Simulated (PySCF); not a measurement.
Species: Cu(NH3)Ph (`[NH3]->[Cu][c]1ccccc1`). The columns A, B, C and D hold Mulliken, IAO, Hirshfeld and ESP-fitted charges (e) of one PBE0/pcSseg-1 (pcSseg-2 on Cu) density (PySCF), in a shuffled order. Coordinates in Å (PBE0-D3(BJ)/def2-SVP); the density's dipole moment is (-0.01, -0.14, 7.89) D.

| atom | x | y | z | A | B | C | D |
| --- | --- | --- | --- | --- | --- | --- | --- |
| Cu1 | 0.000 | -0.040 | 1.889 | +0.217 | +0.408 | +0.164 | +0.238 |
| N2 | -0.005 | -0.072 | 3.862 | -0.568 | -0.698 | -0.203 | -0.495 |
| H3 | -0.746 | -0.668 | 4.233 | +0.274 | +0.282 | +0.144 | +0.221 |
| H4 | -0.145 | 0.858 | 4.258 | +0.273 | +0.282 | +0.144 | +0.221 |
| H5 | 0.876 | -0.426 | 4.238 | +0.274 | +0.282 | +0.144 | +0.221 |
| C6 | 0.000 | -0.004 | 0.000 | -0.604 | -0.401 | -0.185 | -0.297 |
| C7 | -1.192 | -0.077 | -0.749 | +0.095 | -0.159 | -0.083 | -0.086 |
| C8 | -1.200 | -0.051 | -2.145 | -0.261 | -0.164 | -0.066 | -0.090 |
| C9 | -0.002 | 0.051 | -2.850 | -0.024 | -0.168 | -0.068 | -0.103 |
| C10 | 1.197 | 0.126 | -2.143 | -0.289 | -0.164 | -0.066 | -0.090 |
| C11 | 1.190 | 0.098 | -0.747 | +0.132 | -0.159 | -0.083 | -0.086 |
| H12 | -2.155 | -0.157 | -0.234 | +0.063 | +0.125 | +0.022 | +0.057 |
| H13 | -2.149 | -0.109 | -2.687 | +0.130 | +0.136 | +0.038 | +0.077 |
| H14 | -0.003 | 0.072 | -3.944 | +0.100 | +0.138 | +0.039 | +0.080 |
| H15 | 2.145 | 0.206 | -2.683 | +0.136 | +0.136 | +0.038 | +0.077 |
| H16 | 2.154 | 0.159 | -0.230 | +0.051 | +0.125 | +0.022 | +0.057 |

Task: Which column most likely holds the ESP-fitted charges?

Result: A. Σ q r misses the density's dipole by 0.02 D (A), 0.25 D (C), 0.52 D (B), 1.13 D (D). Charges fitted to the outside potential are the only set here that is tied to the molecule's multipoles.

Task: And the Hirshfeld charges?

Result: C. The mean sizes are 0.094 e (C), 0.156 e (D), 0.218 e (A), 0.239 e (B), and Hirshfeld charges are commonly the smallest of these schemes.

As computed, A = ESP-fitted, B = IAO, C = Hirshfeld, D = Mulliken. Hydrogens on carbon: ESP-fitted +0.05 to +0.14, IAO +0.12 to +0.14, Hirshfeld +0.02 to +0.04, Mulliken +0.06 to +0.08 e.

The Hirshfeld scheme weights the molecular density at each point by an atom's share of the summed free-atom densities. The Mulliken scheme counts on each atom the diagonal of the density matrix times the overlap matrix over that atom's basis functions.

Geometry: PBE0-D3(BJ)/def2-SVP; no solvent, vibrations or thermal averaging.

The PBE0/pcSseg-1 Cu:pcSseg-2 NMR shielding run behind this (16 atoms in its input) took 41 s of wall time on one thread of Intel Xeon 6975P-C, with a peak memory of 1.3 GiB. The host was shared with other jobs, which can slow a run.
